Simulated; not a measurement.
Basis sets compared for Cu(IMe)(CN) (C₆H₈CuN₃). Charge 0, multiplicity 1. Geometry PBE-D4/def2-SVP. The program on 2 threads of AMD EPYC 7R13 on a shared host and a share (18 GiB) of an NVIDIA H100 80GB HBM3; times are rough, and most runs start from earlier orbitals.

```xyz
18

Cu    0.8802    1.0154   -1.6126
C     0.0861    0.0960   -0.1579
N     0.4802    0.0968    1.1538
C     1.6286    0.8427    1.6447
C    -0.3506   -0.6930    1.9332
C    -1.3003   -1.2109    1.0894
N    -1.0152   -0.7179   -0.1743
C    -1.7738   -1.0150   -1.3796
H     1.3158    1.5931    2.3976
H     2.3750    0.1597    2.0963
H     2.0862    1.3627    0.7819
H    -0.2043   -0.8233    3.0098
H    -2.1426   -1.8808    1.2875
H    -1.3018   -0.4685   -2.2178
H    -1.7548   -2.1015   -1.5967
H    -2.8249   -0.6812   -1.2729
C     1.6610    1.9243   -3.0402
N     2.1549    2.5015   -3.9421
```

Binding counts from free atoms (Cu doublet, C triplet, N quartet, H doublet) in the same basis, without a counterpoise term.

```json
{"level": "PBE-D4/def2-SVP", "functions": "197", "energy (Eh)": "-2037.0053", "HOMO (eV)": "-5.11", "LUMO (eV)": "-1.55", "binding per atom (eV)": "4.74", "wall time": "4.6 s"}
{"level": "PBE0-D4/def2-SVP", "functions": "197", "energy (Eh)": "-2037.0247", "HOMO (eV)": "-6.52", "LUMO (eV)": "-0.62", "binding per atom (eV)": "4.58", "wall time": "8.5 s"}
```

(1) Estimate the rows for PBE-D4/def2-TZVP, PBE0-D4/def2-TZVP (with forces).

Results:

(1) 
```csv
level,functions,energy (Eh),HOMO (eV),LUMO (eV),binding per atom (eV),wall time
PBE-D4/def2-TZVP,372,-2037.6899,-5.41,-1.81,4.65,8.5 s
PBE0-D4/def2-TZVP (with forces),372,-2037.6950,-6.77,-0.88,4.50,8.5 s
```
